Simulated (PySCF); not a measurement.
# Radial density of Bk⁹³⁺ (berkelium, charge +93)

M06, [He] 2s2, closed-shell 1S. Computed with PySCF 2.14 in an even-tempered Gaussian basis (18 s from 89 bohr⁻², ratio 2.2; 8 p from 140 bohr⁻², ratio 2.4; 5 d from 410 bohr⁻², ratio 2.4; 5 f from 610 bohr⁻², ratio 2.4; 4 g from 910 bohr⁻², ratio 2.4), with scalar relativity by spin-free X2C-1e.

```json
{"r (bohr)": "0.0107", "4πr²ρ (e/bohr)": "110.2"}
{"r (bohr)": "0.0180", "4πr²ρ (e/bohr)": "50.94"}
{"r (bohr)": "0.0303", "4πr²ρ (e/bohr)": "37.01"}
{"r (bohr)": "0.0509", "4πr²ρ (e/bohr)": "38.42"}
{"r (bohr)": "0.0856", "4πr²ρ (e/bohr)": "8.555"}
{"r (bohr)": "0.144", "4πr²ρ (e/bohr)": "0.1460"}
{"r (bohr)": "0.242", "4πr²ρ (e/bohr)": "6.104e-05"}
```

Densities and radii are taken from the X2C orbitals without a picture-change correction, which distorts them close to the nucleus.
